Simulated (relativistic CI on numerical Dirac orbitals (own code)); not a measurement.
Computed by Dirac-Coulomb-Breit CI, separate exchange-only KLI orbitals for each configuration, QED by a radiative potential, unscaled Slater integrals (own radial code, finite nucleus).

The strongest absorption lines from the ground level of an ion, among the configurations computed and to levels below about 206 eV (vacuum wavelength in Å, gf): 70.430 (1.4), 71.986 (0.86), 73.637 (0.68), 74.269 (0.32), 74.735 (0.34), 76.526 (0.23), 77.644 (0.21), 79.411 (0.12).

(1) Which ion is it?
A. Lr XXX
B. Lr XXVIII
C. Fm XXVII
D. Sg XXXIII

## Answers

(1) A. Lr XXX has 74 electrons and the ground level 5s²5p⁶5d⁶ ³F4; the strongest line goes to 5s²5p⁶5d⁵5f ³G°5. The pattern of lines fixes the number of electrons, and along that sequence the line energies rise steadily with the charge (about as its square where n changes within one kind of shell, about linearly where n is kept but much faster in heavy ions where fine structure, which grows about as Z⁴, sets the gap, and irregularly where shells cross), which fixes Z. Configurations outside the model, such as inner-shell arrays, can give stronger lines. At this charge energies of transitions that change n are usually good to better than 1 %, and those within a shell (Δn = 0) to a few per cent. Terms inside the open d or f shell come out 10 to 20 % too wide with unscaled integrals.

LS names give the leading component of a level, which can be under half, so a name can repeat, a term be missing and a line seem to break the LS rules.

The calculation behind this took 3.4 s of wall time on one thread (processor not recorded).
